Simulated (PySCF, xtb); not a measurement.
1,3-dioxetane-2-carbaldehyde (C3H4O3), SMILES O=CC1OCO1. Other conformers were not sampled.

Harmonic wavenumbers (cm⁻¹) from GFN2-xTB in xtb at its own minimum, in rising order: 52, 128, 285, 369, 460, 852, 887, 1001, 1027, 1072, 1080, 1082, 1104, 1138, 1185, 1249, 1263, 1345, 1487, 1815, 2813, 2873, 2879, 2913.

Q: What does r2SCAN-D4/def2-SVP (PySCF) give at its own minimum? (An estimate is asked for; the answer gives what the named calculation found.)

A: 51, 124, 329, 369, 468, 914, 919, 986, 1012, 1079, 1084, 1106, 1129, 1154, 1255, 1309, 1394, 1394, 1547, 1853, 2876, 2984, 3018, 3043. Paired by order, the mean absolute difference is 46 cm⁻¹ and the zero-point energies are 43.4 and 44.9 kcal/mol.
